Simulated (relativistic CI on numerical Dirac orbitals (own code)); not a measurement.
## Rg22+: q coefficients and field-shift factors

Calculated at this level of theory: Dirac-Coulomb-Breit CI, separate exchange-only KLI orbitals for each configuration, derivatives by finite differences, unscaled Slater integrals, QED left out (own radial code, finite nucleus).

Configuration list (outside the closed core [Xe] 4f14 5d10): 5f8.6s2.6p, 5f10.6s. The list is cut by size and lacks configurations that can hold low levels.

With x = (α/α₀)² − 1 an excitation energy changes as ω = ω₀ + qx; K = 2q/ω₀ is the relative enhancement. Terms are leading LS components, so labels can repeat. The field-shift factor is F = δν/δ⟨r²⟩ for the transition from the lowest level.

Lowest level 5f8.6s2.6p 6F°_11/2.

```tsv
Level	ω₀ (cm⁻¹)	q (cm⁻¹)	F (GHz/fm²)
5f8.6s2.6p 4D°_7/2	8386.8	-3001	-5.5
5f8.6s2.6p 6G°_13/2	8789.1	6479	-14.9
5f8.6s2.6p 4F°_9/2	14406.0	612.6	-12.5
5f8.6s2.6p 4P°_3/2	26024.4	3541	-1.04
5f8.6s2.6p 6F°_5/2	29475.5	5516	-2.82
5f8.6s2.6p 8F°_9/2	31663.9	38770	37.9
5f8.6s2.6p 6G°_11/2	39062.2	29800	28.8
5f8.6s2.6p 6D°_5/2	42065.2	40910	29.2
5f8.6s2.6p 6F°_1/2	44743.6	24770	23.2
5f8.6s2.6p 8G°_7/2	46493.4	37250	30.8
5f8.6s2.6p 6G°_13/2	49938.5	30500	21.6
5f8.6s2.6p 6F°_11/2	53305.7	50460	8.92
5f8.6s2.6p 6F°_3/2	55896.6	45920	30.6
```

At this charge energies of transitions that change n are usually good to better than 1 %, and those within a shell (Δn = 0) to a few per cent. Terms inside the open d or f shell come out 10 to 20 % too wide with unscaled integrals.

(1) Which transition from the lowest level has the largest |K|?

## Answers

(1) 5f8.6s2.6p 8F°_9/2 at 31663.9 cm⁻¹, K = 2.45.
